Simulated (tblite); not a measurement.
Parent: `[CH2:1]=[CH:2][n:3]1[cH:4][c:5]([C:6]([CH3:7])=[O:8])[n:9][n:10]1` with C1–C2–N3–C4 180°, C4–C5–C6–C7 180°, C6H7N3O.

Computed geometry: GFN2-xTB, gas phase. One conformer each, not checked by frequencies here.

```tsv
coordinate of the parent	value
C1=C2	1.323 Å
C2–N3	1.392 Å
N3–C4	1.351 Å
C4–C5	1.385 Å
C5–C6	1.469 Å
C6–C7	1.501 Å
C6=O8	1.211 Å
C5–N9	1.360 Å
N9–N10	1.266 Å
N3–N10	1.343 Å
C1–C2–N3	122.6°
C2–N3–C4	127.8°
C2–N3–N10	122.8°
C4–N3–N10	109.4°
N3–C4–C5	104.6°
C4–C5–C6	129.0°
C4–C5–N9	107.1°
C6–C5–N9	123.8°
C5–C6–C7	114.3°
C5–C6–O8	121.5°
C7–C6–O8	124.2°
C5–N9–N10	109.7°
N3–N10–N9	109.2°
```

Q: How does the shared frame change in `[CH3:1][C:2](=[O:3])[c:4]1[cH:5][n:6]([SiH:7]([CH3:8])[CH3:9])[n:10][n:11]1` with C1–C2–C4–C5 180°, C5–N6–Si7–C8 120°, C6H11N3OSi? Atoms pair as N3 = N6, C4 = C5, C5 = C4, C6 = C2, C7 = C1, O8 = O3, N9 = N11, N10 = N10 (parent first).

A: 
```tsv
parent	relative	value in the relative	change
N3–C4	N6–C5	1.344 Å	-0.007
C4–C5	C5–C4	1.385 Å	0.000
C5–C6	C4–C2	1.466 Å	-0.003
C6–C7	C2–C1	1.503 Å	+0.002
C6=O8	C2=O3	1.212 Å	+0.001
C5–N9	C4–N11	1.360 Å	0.000
N9–N10	N11–N10	1.266 Å	0.000
N3–N10	N6–N10	1.346 Å	+0.003
C4–N3–N10	C5–N6–N10	108.6°	-0.8
N3–C4–C5	N6–C5–C4	105.5°	+0.9
C4–C5–C6	C5–C4–C2	129.2°	+0.2
C4–C5–N9	C5–C4–N11	106.8°	-0.3
C6–C5–N9	C2–C4–N11	124.0°	+0.2
C5–C6–C7	C4–C2–C1	114.4°	+0.1
C5–C6–O8	C4–C2–O3	121.7°	+0.2
C7–C6–O8	C1–C2–O3	123.9°	-0.3
C5–N9–N10	C4–N11–N10	109.4°	-0.3
N3–N10–N9	N6–N10–N11	109.7°	+0.5
```

Of the parent's bonds, N3–C4 changes most (-0.007 Å). Bonds of the relative outside the shared frame: N6–Si7 1.782, Si7–C8 1.893, Si7–C9 1.894 Å. Point group Cs → Cs.

Q: How does the shared frame change in `[CH2:1]=[CH:2][n:3]1[n:4][n:5][c:6]([C:7]([CH3:8])=[O:9])[c:10]1[SiH3:11]` with C1–C2–N3–N4 0°, N5–C6–C7–C8 0°, C6H9N3OSi? Atoms pair as C1 = C1, C2 = C2, N3 = N3, C4 = C10, C5 = C6, C6 = C7, C7 = C8, O8 = O9, N9 = N5, N10 = N4 (parent first).

A: 
| parent | relative | value in the relative | change |
| --- | --- | --- | --- |
| C1=C2 | C1=C2 | 1.323 Å | 0.000 |
| C2–N3 | C2–N3 | 1.390 Å | -0.002 |
| N3–C4 | N3–C10 | 1.349 Å | -0.002 |
| C4–C5 | C10–C6 | 1.393 Å | +0.008 |
| C5–C6 | C6–C7 | 1.446 Å | -0.023 |
| C6–C7 | C7–C8 | 1.497 Å | -0.004 |
| C6=O8 | C7=O9 | 1.222 Å | +0.011 |
| C5–N9 | C6–N5 | 1.355 Å | -0.005 |
| N9–N10 | N5–N4 | 1.268 Å | +0.002 |
| N3–N10 | N3–N4 | 1.352 Å | +0.009 |
| C1–C2–N3 | C1–C2–N3 | 122.6° | 0.0 |
| C2–N3–C4 | C2–N3–C10 | 128.2° | +0.4 |
| C2–N3–N10 | C2–N3–N4 | 121.7° | -1.1 |
| C4–N3–N10 | C10–N3–N4 | 110.2° | +0.8 |
| N3–C4–C5 | N3–C10–C6 | 103.0° | -1.6 |
| C4–C5–C6 | C10–C6–C7 | 121.6° | -7.4 |
| C4–C5–N9 | C10–C6–N5 | 108.9° | +1.8 |
| C6–C5–N9 | C7–C6–N5 | 129.4° | +5.6 |
| C5–C6–C7 | C6–C7–C8 | 117.7° | +3.4 |
| C5–C6–O8 | C6–C7–O9 | 118.3° | -3.2 |
| C7–C6–O8 | C8–C7–O9 | 124.0° | -0.2 |
| C5–N9–N10 | C6–N5–N4 | 108.6° | -1.1 |
| N3–N10–N9 | N3–N4–N5 | 109.3° | +0.1 |

Of the parent's bonds, C5–C6 changes most (-0.023 Å). Bonds of the relative outside the shared frame: C10–Si11 1.880 Å. Point group Cs → Cs.
